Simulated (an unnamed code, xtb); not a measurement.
## Isomers of C4H11FOSi in order of energy

4 gas-phase structures of C4H11FOSi, from a drawn sample of its isomers (lower ones may exist). Each was relaxed with GFN2-xTB; where two conformers were screened, the lower at r2SCAN-D4/def2-SVP//GFN2-xTB is listed:

A. `CC(C)O[Si@H](C)F`, a singlet
B. `CCO[Si](C)(C)F`, a singlet
C. `CO[Si@H](F)C(C)C`, a singlet
D. `CCCCO[SiH2]F`, a singlet

Problem. Make a reasoned guess at their ranking by r2SCAN-D4/def2-SVP//GFN2-xTB single-point energy.

Solution. Calculated order at r2SCAN-D4/def2-SVP//GFN2-xTB: B (0.0), A (35.4), C (80.4), D (110.2) kJ/mol.

Energies above the lowest of each column, in kJ/mol; the last columns are at r2SCAN-D4/def2-SVP geometries and were run for some of them only (a dash: not run or not comparable):

```json
{"structure": "B", "GFN2-xTB": "71.6", "HF/STO-3G": "0.0", "r2SCAN-D4/def2-SVP//GFN2-xTB": "0.0", "r2SCAN-D4/def2-SVP": "0.0", "CCSD(T)/def2-SVP + ΔMP2/def2-TZVPP": "0.0"}
{"structure": "A", "GFN2-xTB": "17.6", "HF/STO-3G": "49.7", "r2SCAN-D4/def2-SVP//GFN2-xTB": "35.4", "r2SCAN-D4/def2-SVP": "32.4", "CCSD(T)/def2-SVP + ΔMP2/def2-TZVPP": "31.8"}
{"structure": "C", "GFN2-xTB": "50.6", "HF/STO-3G": "78.0", "r2SCAN-D4/def2-SVP//GFN2-xTB": "80.4", "r2SCAN-D4/def2-SVP": "79.0", "CCSD(T)/def2-SVP + ΔMP2/def2-TZVPP": "76.2"}
{"structure": "D", "GFN2-xTB": "0.0", "HF/STO-3G": "111.1", "r2SCAN-D4/def2-SVP//GFN2-xTB": "110.2", "r2SCAN-D4/def2-SVP": "–", "CCSD(T)/def2-SVP + ΔMP2/def2-TZVPP": "–"}
```

CCSD(T)/def2-SVP + ΔMP2/def2-TZVPP puts B lowest of those it was run on; GFN2-xTB picks D. Flexible structures stand in one conformer each, not always the lowest. Frequencies (GFN2-xTB) were run for A, B, C alone. ΔMP2 is the change of the MP2 energy from the smaller to the larger basis.

Over these structures GFN2-xTB departs from r2SCAN-D4/def2-SVP//GFN2-xTB by 48.4 kJ/mol on average once a common shift is removed. The r2SCAN-D4/def2-SVP//GFN2-xTB energy: about 2.4 s on a shared host (unnamed code, xtb 6.7.1).
